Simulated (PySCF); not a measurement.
PySCF job for Al(F)(Et)(NH2) (C2H7AlFN), SMILES [Al]([F])([NH2])[CH2]C, PBE/def2-TZVP. Geometry: B3LYP-D3(BJ)/def2-SVP. The structure was generated by enumeration; whether it is a known compound was not checked. The values are those of a single conformer.

```python
import numpy as np
from pyscf import gto, scf, dft, lo
from pyscf.data import radii
from pyscf.prop.polarizability import rks as pol

mol = gto.M(
    atom='''
    Al   -0.07445920    0.56043568    0.00000000
    F    -1.06222022    1.91105922   -0.00000000
    C    -0.84376221   -1.23344492   -0.00000000
    C     0.18005176   -2.38058231    0.00000000
    H    -1.51537278   -1.31625472   -0.87470806
    H    -1.51537278   -1.31625472    0.87470806
    H     0.83609645   -2.34319081    0.88594847
    H     0.83609646   -2.34319080   -0.88594847
    H    -0.30418240   -3.37192327   -0.00000000
    N     1.66914746    0.85587444   -0.00000000
    H     2.11127883    1.77015402    0.00000000
    H     2.37763827    0.12850577    0.00000000
    ''',
    basis='def2-TZVP',
    charge=0,
    spin=0,
    symmetry=True,
    max_memory=1600,
    verbose=4,
)
mf = dft.RKS(mol, xc='pbe').density_fit(auxbasis='def2-universal-jkfit')
mf.grids.level = 3
mf.conv_tol = 1e-10
mf.max_cycle = 100
mf.kernel()
mf.analyze()

dm = mf.make_rdm1()
dma, dmb = (dm[0], dm[1]) if dm.ndim == 3 else (dm / 2, dm / 2)
S, Zs, sl = mol.intor('int1e_ovlp'), mol.atom_charges(), mol.aoslice_by_atom()[:, 2:]
def atom_sum(d, blocks=sl):
    return np.array([d[p0:p1].sum() for p0, p1 in blocks])
pop = {'Mulliken': (atom_sum(np.diag(dma @ S)), atom_sum(np.diag(dmb @ S)))}
for name, c in (('lowdin', lo.orth_ao(mol, 'lowdin', pre_orth_ao=None)), ('meta_lowdin', lo.orth_ao(mol, 'meta_lowdin'))):
    c = S @ c
    pop[name] = (atom_sum(np.diag(c.T @ dma @ c)), atom_sum(np.diag(c.T @ dmb @ c)))
orbo = mf.mo_coeff[:, mf.mo_occ > 0]
c = S @ lo.vec_lowdin(lo.iao.iao(mol, orbo), S)
ref = lo.iao.reference_mol(mol).aoslice_by_atom()[:, 2:]
pop['IAO'] = (atom_sum(np.diag(c.T @ dma @ c), ref), atom_sum(np.diag(c.T @ dmb @ c), ref))
for name, (a, b) in pop.items():
    print(name, 'charges', (Zs - a - b).round(4), 'spin', (a - b).round(4))
PS, RS = (dma + dmb) @ S, (dma - dmb) @ S
mayer = np.array([[(PS[a:b, c:d] * PS[c:d, a:b].T + RS[a:b, c:d] * RS[c:d, a:b].T).sum() for c, d in sl] for a, b in sl])
c = S @ lo.orth_ao(mol, 'lowdin', pre_orth_ao=None)
wa, wb = c.T @ dma @ c, c.T @ dmb @ c
wiberg = np.array([[2 * (wa[a:b, e:f]**2 + wb[a:b, e:f]**2).sum() for e, f in sl] for a, b in sl])
for i in range(mol.natm):
    for j in range(i):
        if max(mayer[i, j], wiberg[i, j]) > 0.1:
            print(f'bond order {mol.atom_symbol(j)}{j + 1}-{mol.atom_symbol(i)}{i + 1}: Mayer {mayer[i, j]:.3f}, Wiberg (Lowdin) {wiberg[i, j]:.3f}')
# multipoles about the centre of nuclear charge
Zn = np.array([gto.charge(mol.atom_pure_symbol(i)) for i in range(mol.natm)])
O = Zn @ mol.atom_coords() / Zn.sum()
R = mol.atom_coords() - O
with mol.with_common_orig(O):
    r, rr = mol.intor('int1e_r'), mol.intor('int1e_rr').reshape(3, 3, mol.nao, mol.nao)
dip = (Zs @ R - np.einsum('xij,ij->x', r, dma + dmb)) * 2.541746473
q2 = np.einsum('a,ax,ay->xy', Zs, R, R) - np.einsum('xyij,ij->xy', rr, dma + dmb)
quad = (1.5 * q2 - 0.5 * np.trace(q2) * np.eye(3)) * 1.3450342
print('dipole / D', dip.round(4), 'traceless quadrupole (Buckingham) / D A', quad.round(4))
# charges fitted to the electrostatic potential on shells of 1.4 to 2.0 van der Waals radii
rv = radii.VDW[Zn]
leb = dft.LebedevGrid.MakeAngularGrid(50)[:, :3]
pts = np.vstack([p for s in (1.4, 1.6, 1.8, 2.0) for i in range(mol.natm) for p in [mol.atom_coord(i) + s * rv[i] * leb]
                 for p in [p[(np.linalg.norm(p[:, None] - mol.atom_coords(), axis=2) >= s * rv - 1e-6).all(1)]]])
A = 1 / np.linalg.norm(pts[:, None] - mol.atom_coords(), axis=2)
V = A @ Zs - np.hstack([np.einsum('gij,ij->g', mol.intor('int1e_grids', grids=p), dma + dmb) for p in np.array_split(pts, 40)])
n = mol.natm
esp = np.linalg.solve(np.block([[A.T @ A, np.ones((n, 1))], [np.ones((1, n)), np.zeros((1, 1))]]), np.r_[A.T @ V, mol.charge])[:n]
print('ESP charges', esp.round(4))
p = pol.Polarizability(mf)
p.max_cycle_cphf = 60
try:
    alpha = p.polarizability()
except RuntimeError as err:
    print('polarisability failed:', err)
```

Log of the run:

```
PySCF version 2.14.0

[INPUT] verbose = 4
[INPUT] num. atoms = 12
[INPUT] num. electrons = 48
[INPUT] charge = 0
[INPUT] spin (= nelec alpha-beta = 2S) = 0
[INPUT] symmetry True subgroup None
[INPUT] Mole.unit = angstrom
[INPUT] Symbol           X                Y                Z      unit          X                Y                Z       unit  Magmom
[INPUT]  1 Al    -0.074459200000   0.560435680000   0.000000000000 AA   -0.140707495454   1.059069945634   0.000000000000 Bohr   0.0
[INPUT]  2 F     -1.062220220000   1.911059220000   0.000000000000 AA   -2.007305299775   3.611378533625   0.000000000000 Bohr   0.0
[INPUT]  3 C     -0.843762210000  -1.233444920000   0.000000000000 AA   -1.594479491158  -2.330873088536   0.000000000000 Bohr   0.0
[INPUT]  4 C      0.180051760000  -2.380582310000   0.000000000000 AA    0.340248514646  -4.498648582884   0.000000000000 Bohr   0.0
[INPUT]  5 H     -1.515372780000  -1.316254720000  -0.874708060000 AA   -2.863639530821  -2.487360930966  -1.652958672350 Bohr   0.0
[INPUT]  6 H     -1.515372780000  -1.316254720000   0.874708060000 AA   -2.863639530821  -2.487360930966   1.652958672350 Bohr   0.0
[INPUT]  7 H      0.836096450000  -2.343190810000   0.885948470000 AA    1.579993304221  -4.427988888498   1.674199968777 Bohr   0.0
[INPUT]  8 H      0.836096460000  -2.343190800000  -0.885948470000 AA    1.579993323118  -4.427988869601  -1.674199968777 Bohr   0.0
[INPUT]  9 H     -0.304182400000  -3.371923270000   0.000000000000 AA   -0.574821427913  -6.372011493348   0.000000000000 Bohr   0.0
[INPUT] 10 N      1.669147460000   0.855874440000   0.000000000000 AA    3.154231560913   1.617368288615   0.000000000000 Bohr   0.0
[INPUT] 11 H      2.111278830000   1.770154020000   0.000000000000 AA    3.989738761292   3.345106296098   0.000000000000 Bohr   0.0
[INPUT] 12 H      2.377638270000   0.128505770000   0.000000000000 AA    4.493085153585   0.242840710726   0.000000000000 Bohr   0.0

nuclear repulsion = 218.147777227373
point group symmetry = Cs
symmetry origin: [-3.93692856e-10 -3.93692745e-10  0.00000000e+00]
symmetry axis x: [ 1.00000000e+00  8.94408388e-10 -1.87346307e-10]
symmetry axis y: [ 8.94408388e-10 -1.00000000e+00  7.97594953e-11]
symmetry axis z: [1.87346307e-10 7.97595034e-11 1.00000000e+00]
num. orbitals of irrep A' = 136
num. orbitals of irrep A" = 67
number of shells = 85
number of NR pGTOs = 303
number of NR cGTOs = 203
basis = def2-TZVP
ecp = {}


[settings echo left out]
init E= -477.205380209057
HOMO (A") = -0.320993084926405  LUMO (A') = -0.0773802888835959  gap/eV = 6.62904
cycle= 1 E= -477.061257925506  delta_E= 0.144  |g|= 0.996  |ddm|= 2.57
HOMO (A") = -0.0985496776360248  LUMO (A') = 0.0108379572973701  gap/eV = 2.97659
cycle= 2 E= -476.418229442125  delta_E= 0.643  |g|= 2.06  |ddm|= 2.12
HOMO (A') = -0.227644421711993  LUMO (A') = -0.028058241376608  gap/eV = 5.43102
cycle= 3 E= -477.256080274952  delta_E= -0.838  |g|= 0.208  |ddm|= 1.56
HOMO (A") = -0.227080213489651  LUMO (A') = -0.0331649467310082  gap/eV = 5.27670
cycle= 4 E= -477.263573252358  delta_E= -0.00749  |g|= 0.0996  |ddm|= 0.207
HOMO (A") = -0.222294487748227  LUMO (A') = -0.0314389037032776  gap/eV = 5.19344
cycle= 5 E= -477.265748640998  delta_E= -0.00218  |g|= 0.0181  |ddm|= 0.0728
HOMO (A") = -0.224575922616192  LUMO (A') = -0.0311762213625409  gap/eV = 5.26267
cycle= 6 E= -477.265817857013  delta_E= -6.92e-05  |g|= 0.0097  |ddm|= 0.0179
HOMO (A") = -0.223747851537048  LUMO (A') = -0.0311955800211935  gap/eV = 5.23961
cycle= 7 E= -477.265834064254  delta_E= -1.62e-05  |g|= 0.00242  |ddm|= 0.00569
HOMO (A") = -0.224107022851619  LUMO (A') = -0.0313035786477133  gap/eV = 5.24645
cycle= 8 E= -477.265835285461  delta_E= -1.22e-06  |g|= 0.000733  |ddm|= 0.00199
HOMO (A") = -0.224092910334945  LUMO (A') = -0.0313035448812689  gap/eV = 5.24607
cycle= 9 E= -477.265835384002  delta_E= -9.85e-08  |g|= 0.000189  |ddm|= 0.000547
HOMO (A") = -0.224088331518272  LUMO (A') = -0.0312972958032965  gap/eV = 5.24611
cycle= 10 E= -477.265835392629  delta_E= -8.63e-09  |g|= 5e-05  |ddm|= 0.00018
HOMO (A") = -0.224088176697626  LUMO (A') = -0.0312986752122375  gap/eV = 5.24607
cycle= 11 E= -477.265835393123  delta_E= -4.94e-10  |g|= 9.83e-06  |ddm|= 4.08e-05
HOMO (A") = -0.224088040167549  LUMO (A') = -0.0312983735041409  gap/eV = 5.24607
cycle= 12 E= -477.265835393151  delta_E= -2.77e-11  |g|= 1.72e-06  |ddm|= 1e-05
HOMO (A") = -0.22408844764223  LUMO (A') = -0.0312984733979307  gap/eV = 5.24608
Extra cycle  E= -477.265835393149  delta_E= 1.93e-12  |g|= 2.47e-06  |ddm|= 4.2e-06
converged SCF energy = -477.265835393149
**** SCF Summaries ****
Total Energy =                        -477.265835393149132
Nuclear Repulsion Energy =             218.147777227373325
One-electron Energy =                -1092.946952532647629
Two-electron Energy =                  397.533339912125143
Two-electron Coulomb Energy =          446.715790777812913
DFT Exchange-Correlation Energy =      -49.182450865687741
[...]
pop of  1 F 2s            1.83670
pop of  1 F 3s            0.00087
pop of  1 F 4s            0.00026
pop of  1 F 5s            0.00003
pop of  1 F 2px           1.89469
pop of  1 F 2py           1.87722
pop of  1 F 2pz           1.89990
pop of  1 F 3px           0.00167
pop of  1 F 3py           0.00176
pop of  1 F 3pz           0.00228
pop of  1 F 4px           0.00029
pop of  1 F 4py           0.00044
pop of  1 F 4pz           0.00007
pop of  1 F 3dxy          0.00241
pop of  1 F 3dyz          0.00092
pop of  1 F 3dz^2         0.00079
pop of  1 F 3dxz          0.00047
pop of  1 F 3dx2-y2       0.00128
pop of  1 F 4dxy          0.00048
pop of  1 F 4dyz          0.00017
pop of  1 F 4dz^2         0.00016
pop of  1 F 4dxz          0.00008
pop of  1 F 4dx2-y2       0.00021
pop of  1 F 4f-3          0.00003
pop of  1 F 4f-2          0.00002
pop of  1 F 4f-1          0.00002
pop of  1 F 4f+0          0.00001
pop of  1 F 4f+1          0.00001
pop of  1 F 4f+2          0.00000
pop of  1 F 4f+3          0.00005
pop of  2 C 1s            1.99985
pop of  2 C 2s            1.06580
pop of  2 C 3s            0.00127
pop of  2 C 4s            0.00232
pop of  2 C 5s            0.00024
pop of  2 C 2px           1.11582
pop of  2 C 2py           1.19256
pop of  2 C 2pz           1.11468
pop of  2 C 3px           0.00208
pop of  2 C 3py           0.00174
pop of  2 C 3pz           0.00124
pop of  2 C 4px           0.00033
pop of  2 C 4py           0.00066
pop of  2 C 4pz           0.00024
pop of  2 C 3dxy          0.00067
pop of  2 C 3dyz          0.00019
pop of  2 C 3dz^2         0.00050
pop of  2 C 3dxz          0.00083
pop of  2 C 3dx2-y2       0.00056
pop of  2 C 4dxy          0.00025
pop of  2 C 4dyz          0.00029
pop of  2 C 4dz^2         0.00010
pop of  2 C 4dxz          0.00039
pop of  2 C 4dx2-y2       0.00031
pop of  2 C 4f-3          0.00011
pop of  2 C 4f-2          0.00002
pop of  2 C 4f-1          0.00002
pop of  2 C 4f+0          0.00002
pop of  2 C 4f+1          0.00099
pop of  2 C 4f+2          0.00008
pop of  2 C 4f+3          0.00040
pop of  3 C 1s            1.99985
pop of  3 C 2s            1.03038
pop of  3 C 3s            0.00195
pop of  3 C 4s            0.00067
pop of  3 C 5s            0.00001
pop of  3 C 2px           1.08629
pop of  3 C 2py           1.07184
pop of  3 C 2pz           1.12651
pop of  3 C 3px           0.00161
pop of  3 C 3py           0.00154
pop of  3 C 3pz           0.00166
pop of  3 C 4px           0.00036
pop of  3 C 4py           0.00049
pop of  3 C 4pz           0.00021
pop of  3 C 3dxy          0.00080
pop of  3 C 3dyz          0.00012
pop of  3 C 3dz^2         0.00060
pop of  3 C 3dxz          0.00108
pop of  3 C 3dx2-y2       0.00079
pop of  3 C 4dxy          0.00017
pop of  3 C 4dyz          0.00004
pop of  3 C 4dz^2         0.00015
pop of  3 C 4dxz          0.00026
pop of  3 C 4dx2-y2       0.00012
pop of  3 C 4f-3          0.00008
pop of  3 C 4f-2          0.00001
pop of  3 C 4f-1          0.00004
pop of  3 C 4f+0          0.00001
pop of  3 C 4f+1          0.00110
pop of  3 C 4f+2          0.00004
pop of  3 C 4f+3          0.00055
pop of  4 H 1s            0.86721
pop of  4 H 2s            0.00352
pop of  4 H 3s            0.00219
pop of  4 H 2px           0.00029
pop of  4 H 2py           0.00023
pop of  4 H 2pz           0.00033
pop of  5 H 1s            0.86721
pop of  5 H 2s            0.00352
pop of  5 H 3s            0.00219
pop of  5 H 2px           0.00029
pop of  5 H 2py           0.00023
pop of  5 H 2pz           0.00033
pop of  6 H 1s            0.88505
pop of  6 H 2s            0.00326
pop of  6 H 3s            0.00224
pop of  6 H 2px           0.00025
pop of  6 H 2py           0.00007
pop of  6 H 2pz           0.00041
pop of  7 H 1s            0.88505
pop of  7 H 2s            0.00326
pop of  7 H 3s            0.00224
pop of  7 H 2px           0.00025
pop of  7 H 2py           0.00007
pop of  7 H 2pz           0.00041
pop of  8 H 1s            0.87930
pop of  8 H 2s            0.00353
pop of  8 H 3s            0.00235
pop of  8 H 2px           0.00022
pop of  8 H 2py           0.00045
pop of  8 H 2pz           0.00005
pop of  9 N 1s            1.99989
pop of  9 N 2s            1.34242
pop of  9 N 3s            0.00171
pop of  9 N 4s            0.00182
pop of  9 N 5s            0.00017
pop of  9 N 2px           1.39238
pop of  9 N 2py           1.23226
pop of  9 N 2pz           1.72453
pop of  9 N 3px           0.00158
pop of  9 N 3py           0.00115
pop of  9 N 3pz           0.02479
pop of  9 N 4px           0.00074
pop of  9 N 4py           0.00030
pop of  9 N 4pz           0.00086
pop of  9 N 3dxy          0.00093
pop of  9 N 3dyz          0.00003
pop of  9 N 3dz^2         0.00257
pop of  9 N 3dxz          0.00002
pop of  9 N 3dx2-y2       0.00053
pop of  9 N 4dxy          0.00021
pop of  9 N 4dyz          0.00002
pop of  9 N 4dz^2         0.00024
pop of  9 N 4dxz          0.00003
pop of  9 N 4dx2-y2       0.00013
pop of  9 N 4f-3          0.00019
pop of  9 N 4f-2          0.00000
pop of  9 N 4f-1          0.00034
pop of  9 N 4f+0          0.00033
pop of  9 N 4f+1          0.00037
pop of  9 N 4f+2          0.00001
pop of  9 N 4f+3          0.00060
pop of  10 H 1s           0.75176
pop of  10 H 2s           0.00473
pop of  10 H 3s           0.00386
pop of  10 H 2px          0.00029
pop of  10 H 2py          0.00048
pop of  10 H 2pz          0.00153
pop of  11 H 1s           0.75213
pop of  11 H 2s           0.00411
pop of  11 H 3s           0.00379
pop of  11 H 2px          0.00044
pop of  11 H 2py          0.00037
pop of  11 H 2pz          0.00162
 [note: PySCF takes these on meta-Lowdin orbitals]
 ** Mulliken atomic charges  **
charge of    0Al =      1.02938
charge of    1F =     -0.52326
charge of    2C =     -0.50456
charge of    3C =     -0.32933
charge of    4H =      0.12623
charge of    5H =      0.12623
charge of    6H =      0.10871
charge of    7H =      0.10871
charge of    8H =      0.11410
charge of    9N =     -0.73113
charge of   10H =      0.23735
charge of   11H =      0.23754
Dipole moment(X, Y, Z, Debye):  1.59836, -1.48378, -0.00000
Mulliken charges [ 0.6012 -0.3364 -0.3686 -0.3686  0.1259  0.1259  0.1186  0.1186  0.1213
 -0.5939  0.2298  0.2262] spin [0. 0. 0. 0. 0. 0. 0. 0. 0. 0. 0. 0.]
lowdin charges [ 0.0074 -0.018  -0.4164 -0.3347  0.1559  0.1559  0.1228  0.1228  0.1173
 -0.2441  0.1658  0.1653] spin [0. 0. 0. 0. 0. 0. 0. 0. 0. 0. 0. 0.]
meta_lowdin charges [ 1.0294 -0.5233 -0.5046 -0.3293  0.1262  0.1262  0.1087  0.1087  0.1141
 -0.7311  0.2374  0.2375] spin [0. 0. 0. 0. 0. 0. 0. 0. 0. 0. 0. 0.]
IAO charges [ 1.2111 -0.5551 -0.6393 -0.4123  0.1546  0.1546  0.1368  0.1368  0.1429
 -0.8708  0.2702  0.2705] spin [0. 0. 0. 0. 0. 0. 0. 0. 0. 0. 0. 0.]
bond order Al1-F2: Mayer 1.113, Wiberg (Lowdin) 1.690
bond order Al1-C3: Mayer 0.973, Wiberg (Lowdin) 1.072
bond order Al1-C4: Mayer 0.034, Wiberg (Lowdin) 0.190
bond order C3-C4: Mayer 0.996, Wiberg (Lowdin) 1.321
bond order Al1-H5: Mayer 0.021, Wiberg (Lowdin) 0.112
bond order C3-H5: Mayer 0.932, Wiberg (Lowdin) 0.829
bond order Al1-H6: Mayer 0.021, Wiberg (Lowdin) 0.112
bond order C3-H6: Mayer 0.932, Wiberg (Lowdin) 0.829
bond order C4-H7: Mayer 0.968, Wiberg (Lowdin) 0.905
bond order C4-H8: Mayer 0.968, Wiberg (Lowdin) 0.905
bond order C4-H9: Mayer 0.959, Wiberg (Lowdin) 0.908
bond order Al1-N10: Mayer 1.225, Wiberg (Lowdin) 1.583
bond order Al1-H11: Mayer 0.019, Wiberg (Lowdin) 0.110
bond order N10-H11: Mayer 0.918, Wiberg (Lowdin) 0.943
bond order Al1-H12: Mayer 0.017, Wiberg (Lowdin) 0.112
bond order N10-H12: Mayer 0.920, Wiberg (Lowdin) 0.943
dipole / D [ 1.5984 -1.4838 -0.    ] traceless quadrupole (Buckingham) / D A [[ 2.4971  5.6345 -0.    ]
 [ 5.6345 -4.5325  0.    ]
 [-0.      0.      2.0354]]
ESP charges [ 1.037  -0.4476 -0.4192  0.0343  0.0748  0.0748  0.0037  0.0037  0.0179
 -1.1688  0.4171  0.3723]
Isotropic polarizability 57.7506575655
Polarizability anisotropy 12.8900164668
```

The run converged. Polarizabilities are in bohr³. The anisotropy that PySCF prints uses only the diagonal elements of the tensor; here the xy element is 2.58 bohr³, so the rotation-invariant anisotropy is larger than the printed value.

Cost: very roughly 80 core-seconds.
